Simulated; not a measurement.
Which is lower?

The two ends of one reaction step of C$_{2}$H$_{7}$BOS, singlet (PBE0-D4/def2-TZVP).

A:

```
12
angstrom
B -0.8158 0.1416 0.1068
S 2.6328 -0.6080 -0.9065
O -0.3970 1.1862 -0.6185
C -0.3940 1.3800 0.8678
H 3.3162 0.2200 -0.1024
C -1.3162 -1.2981 -0.1156
H 1.7487 0.3482 -1.2395
H -1.0981 2.1430 1.1876
H 0.6081 1.4966 1.2725
H -1.4926 -1.5244 -1.1686
H -0.5616 -1.9945 0.2647
H -2.2304 -1.4905 0.4517
```

B:

```xyz
12
angstrom
B 0.3292 -0.3020 -0.6879
S 1.2063 -0.7593 -2.2107
O 0.6893 0.8603 -0.0885
C 0.0629 1.3061 1.0963
H 0.1428 0.5634 1.8951
C -0.7880 -1.2577 -0.1394
H 2.0121 0.3148 -2.2510
H -0.9944 1.5280 0.9254
H 0.5672 2.2191 1.4124
H -0.9450 -2.1361 -0.7662
H -0.5382 -1.6064 0.8688
H -1.7442 -0.7299 -0.0543
```

Computed with an electronic-structure code (basis: def2-TZVPP); correlated methods freeze the cores. B3LYP uses VWN-RPA correlation.

Question: Which structure is lower at CCSD(T), and by how much? (Judge from chemistry; the value comes from the calculation.)

Answer: By the calculation: B, by 2.182 eV (electronic energy, against the other). By their contacts, A is a complex of C₂H₅BO ([CH3][B]1[CH2][O]1) + H₂S and B is C₂H₇BOS ([CH3][O][B]([CH3])[SH]).

All methods give the same order:

| method | E(B) − E(A) (eV) |
| --- | --- |
| SPW92 | -2.327 |
| PBE-D4 | -2.101 |
| BLYP-D4 | -2.074 |
| r2SCAN-D4 | -2.199 |
| B97M-V | -2.138 |
| PBE0-D4 | -2.222 |
| B3LYP-D4 | -2.174 |
| r2SCAN0-D4 | -2.279 |
| BHLYP-D4 | -2.317 |
| CAM-B3LYP-D4 | -2.210 |
| wB97X-V | -2.186 |
| wB97M-V | -2.157 |
| B2PLYP | -2.159 |
| PBE-QIDH | -2.284 |
| RPA on PBE | -2.098 |
| HF | -2.298 |
| MP2 | -2.205 |
| CCSD | -2.196 |
| CCSD(T) | -2.182 |

The T1 diagnostic stays at or below 0.014.

Labels in which every atom is bracketed show which atoms are joined, not bond orders.

For scale, one of the runs: CCSD(T)/def2-TZVPP, 264 basis functions, launched by `dft run in.yaml --threads 8 --pin off --events-out ev --progress --plain --max-ram 19148MiB`. Hardware: 8 CPU threads of an Arm Neoverse V1, shared host. Wall time 92 s; peak host memory 6.6 GiB.
